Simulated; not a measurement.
A set of 12 reactions (ligand exchange), with CCSD(T)/CBS values in kJ/mol:

```
                                                                                        reaction      ΔE
                                         `C=C=C[SiH3]` + `OB(Cl)CF` → `FCB(Cl)O[SiH3]` + `C=C=C`   -88.1
`[SiH3][NH][SnH2][SiH3]` + `[OH][In]([OH])[Cl]` → `[OH][In]([Cl])[O][SiH3]` + `[SiH3][NH][SnH3]`   -67.3
                        `[SiH3][SnH2][Cl]` + `C[O][Zn][OH]` → `C[O][Zn][O][SiH3]` + `[Cl][SnH3]`   -73.5
                         `[Cl][GeH2][GeH3]` + `F[SiH]1CN1` → `F[SiH]1C[N]1[GeH3]` + `[Cl][GeH3]`     7.8
                                            `O=C=N[SiH2]O` + `C[SeH]` → `C[Se][SiH2]O` + `N=C=O`    38.5
                          `O[SiH2]C(O)[SiH3]` + `[OH][Mg][F]` → `[F][Mg][O][SiH3]` + `OC[SiH2]O`  -126.0
                   `[AlH2][CH](S)O[SiH3]` + `C[SiH](N)Cl` → `C[SiH](Cl)[NH][AlH2]` + `[SiH3]OCS`   -93.5
                                                        `BN[SiH2]CO` + HBr → `OC[SiH2]Br` + `BN`   -60.3
                                                     `CCN[SiH3]` + `C#CO` → `C#CO[SiH3]` + `CCN`   -44.8
             `N[Si@H](Cl)O[Si@@H](N)O` + `N[SiH](O)O` → `N[Si@H](O)O[Si@@H](N)O` + `N[SiH](O)Cl`    -4.7
                                       `O=C[SiH](O)O` + `C[SiH2]N` → `C[SiH2]N[SiH](O)O` + `C=O`   -96.7
                             `C[SiH2][SiH](C)F` + `[OH][GeH3]` → `C[SiH2][O][GeH3]` + `C[SiH2]F`  -120.8
```

Program: an electronic-structure code. Geometries: PBE0-D4/def2-TZVP. ΔE: electronic, gas phase. CCSD(T)/CBS is the MP2 limit (def2-TZVPP, def2-QZVPP) plus CCSD(T) − MP2 in def2-TZVPP, frozen cores. This one scheme is used for every species. DFT in def2-TZVPP. B3LYP here is the variant with VWN-RPA as its local correlation; programs differ in this. Elements past krypton have def2 core potentials. For Br, Ge, In, Mg, Se, Sn outer-core shells are correlated without core-valence functions, which leaves a few kJ/mol of doubt a bond. Scalar relativity is left out up to krypton. One conformer a species, not always the lowest. Close contacts that the SMILES don't draw, and that count in the energies: S···Al 2.50 Å in `[AlH2][CH](S)O[SiH3]`.

**Question.** Give the mean, mean absolute and largest difference (level minus CCSD(T)/CBS, kJ/mol) for: PBE-D4, PBE0-D4, ωB97X-V, B2PLYP, PBE, PBE0, B3LYP, HF/def2-TZVPP, MP2/def2-TZVPP, CCSD/def2-TZVPP, HF/def2-QZVPP, MP2/def2-QZVPP, SCS-MP2/def2-QZVPP, HF/CBS(def2). (Best estimate.)

**Answer.** The program gave:
```tsv
level	mean	mean absolute	largest
PBE-D4	12.0	15.1	29.6
PBE0-D4	7.3	9.3	19.7
ωB97X-V	0.9	2.2	-4.2
B2PLYP	-1.5	3.4	7.6
PBE	11.4	14.3	28.4
PBE0	6.8	8.6	18.4
B3LYP	0.9	3.4	9.0
HF/def2-TZVPP	-14.0	18.8	-35.7
MP2/def2-TZVPP	-2.7	3.9	-8.3
CCSD/def2-TZVPP	-2.7	5.1	-10.9
HF/def2-QZVPP	-15.0	20.2	-37.4
MP2/def2-QZVPP	-2.5	2.9	-8.4
SCS-MP2/def2-QZVPP	-5.0	6.5	-12.1
HF/CBS(def2)	-15.1	20.4	-37.6
```

The largest T1 diagnostic in the set is 0.018, for `N=C=O` (customary mark 0.02).

CCSD(T)/CBS is a level of theory with its own doubt, and the functionals carry their triple-zeta basis error, so these figures describe this set and don't rank the functionals.

Wall times of runs on species here (2 to 15 atoms): PBE-D4/def2-TZVPP single point (48 runs), 0.4 to 14 s each on 2 to 4 threads, plus one NVIDIA H100 GPU for 4 of the runs; PBE0-D4/def2-TZVPP single point (48 runs), 0.35 to 13 s each on 2 to 4 threads, plus one NVIDIA H100 GPU for 4 of the runs; MP2/def2-QZVPP single point (36 runs), 4.4 to 50 s each on 2 to 4 threads, plus one NVIDIA H100 GPU for 3 of the runs; CCSD(T)/def2-QZVPP single point (10 runs), 6.5 s to 1.9 min each on 2 to 4 threads, plus one NVIDIA H100 GPU for 2 of the runs; CCSD(T)/def2-TZVPP single point (46 runs), 0.89 s to 7.1 min each on 2 to 4 threads, plus one NVIDIA H100 GPU for 7 of the runs; PBE0-D4/def2-TZVP vibrational analysis (37 runs), 3.5 s to 5 min each on 2 to 4 threads, plus one NVIDIA H100 GPU for 2 of the runs. They ran on various AMD EPYC, Arm Neoverse and Intel Xeon processors (where recorded). Some hosts and some GPUs were shared, so the times are rough. The program was a development build.
